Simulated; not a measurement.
Species: Mn III. Configuration: [Ar] 3d5 (the NIST ground configuration). Calculated with a radial shooting solver on a logarithmic mesh with Libxc functionals: Dirac Kohn-Sham, LDA (Slater exchange, Perdew-Wang correlation), spin-unpolarised, spherical densities, point nucleus; open shells fill j = l - 1/2 first.

Unscreened Slater integrals over Kohn-Sham orbitals (cm^-1). Large and small components are both included.

| integral | value |
|---|---|
| F0(3d5/2,3d5/2) | 177450 |
| F2(3d5/2,3d5/2) | 80882 |
| F4(3d5/2,3d5/2) | 50076 |
| F0(3d5/2,3d3/2) | 177810 |
| F2(3d5/2,3d3/2) | 81041 |
| G2(3d5/2,3d3/2) | 80989 |
| G4(3d5/2,3d3/2) | 50144 |
| F0(3d5/2,3p3/2) | 195280 |
| F2(3d5/2,3p3/2) | 91130 |
| G1(3d5/2,3p3/2) | 113250 |
| G3(3d5/2,3p3/2) | 68144 |
| F0(3d5/2,3p1/2) | 196150 |
| G3(3d5/2,3p1/2) | 68356 |
| F0(3d3/2,3d3/2) | 178160 |
| F2(3d3/2,3d3/2) | 81202 |
| F0(3d3/2,3p3/2) | 195710 |
| F2(3d3/2,3p3/2) | 91354 |
| G1(3d3/2,3p3/2) | 113500 |
| G3(3d3/2,3p3/2) | 68299 |
| F0(3d3/2,3p1/2) | 196590 |
| G1(3d3/2,3p1/2) | 114000 |
| F0(3p3/2,3p3/2) | 218520 |
| F2(3p3/2,3p3/2) | 108990 |
| F0(3p3/2,3p1/2) | 219630 |
| G2(3p3/2,3p1/2) | 109460 |
| F0(3p1/2,3p1/2) | 220750 |

Cost: the calculation behind this took 0.07 s (wall time) on one thread (processor not recorded).
